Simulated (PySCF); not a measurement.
# Md(86+): ionisation energy

Md(86+) [Ne] 3s2 3p3 (4S) → Md(87+) [Ne] 3s2 3p2 (3P), as a difference of total energies. All numbers are calculated (PySCF 2.14, the spin-free X2C one-electron Hamiltonian (Gaussian nucleus), in an uncontracted even-tempered set (16 s from 34 bohr⁻², ratio 2.5; 13 p from 44 bohr⁻², ratio 2.5; 4 d from 160 bohr⁻², ratio 2.7; 4 f from 250 bohr⁻², ratio 2.7)). Correlated levels: outer shells: 1s2 frozen; virtual orbitals above 40 to 60 times the deepest correlated orbital energy dropped. The calculations carry no spin-orbit coupling.

```csv
method,ionisation energy (eV)
UHF,13199.1
PBE,13199.0
PBE0,13199.4
r2SCAN,13201.7
r2SCAN0,13201.4
MP2 (outer shells),13200.1
SCS-MP2 (outer shells),13199.8
```

Question: Estimate what LDA gives.

Answer: 13196.7 eV, closest to PBE among the rows shown.

Question: Estimate what PBEsol gives.

Answer: 13197.6 eV, closest to PBE among the rows shown.

Spin-orbit coupling is strong in these open shells (close to jj coupling). The scalar numbers leave it out and a first-order estimate fails, so it can dominate the gap to the real levels.

The ground level that NIST lists for one species does not belong to the high-spin term computed here, so part of any gap is the choice of state.

Breit and QED terms and the two-electron picture change are absent.

For comparison: 12680 ± 240 eV (theoretical estimate listed by NIST; NIST Atomic Spectra Database, ionization energies).
